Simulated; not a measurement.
Relaxation path of F2H4O2Si2 (intended: SMILES O[Si](F)(F)O[SiH3]) (force-field geometry of the drawing). Level of theory: B3LYP (VWN5)/def2-TZVP, restricted as run.

```xyz
10

O      2.5539     0.5908    -0.2077
Si     1.0010    -0.0612     0.1216
F      0.7557    -0.0718     1.7922
F      0.9348    -1.6410    -0.4708
O     -0.1899     0.9161    -0.6503
Si    -1.7187     0.2137    -0.2841
H      3.1833    -0.0132     0.2610
H     -1.7935    -1.1588    -0.8101
H     -2.7764     1.0117    -0.9212
H     -1.9501     0.2137     1.1693
```
Charge 0, spin multiplicity 1.

Energy above the end point at the optimiser's evaluations (trial steps that it rejected included):

```
evaluation | kcal/mol
        1 | ############################## 27.57
        2 | ############## 12.52
        4 | # 1.35
        5 | # 0.48
        6 |  0.23
        8 |  0.02
        9 |  0.01
       11 |  0.01
       12 |  0.00
       13 |  0.00
       15 |  0.00
       16 |  0.00
```

Distances along the way (Å):

| evaluation | Si2–O5 | Si2–F3 | Si2–F4 |
|---|---|---|---|
| 1 | 1.72 | 1.69 | 1.69 |
| 4 | 1.61 | 1.58 | 1.58 |
| 7 | 1.60 | 1.59 | 1.59 |
| 10 | 1.59 | 1.59 | 1.59 |
| 13 | 1.59 | 1.59 | 1.59 |
| 16 | 1.59 | 1.59 | 1.59 |

Outcome: the intended bonds are there; not proven a minimum (small imaginary modes left: 15i cm⁻¹) (Cs).
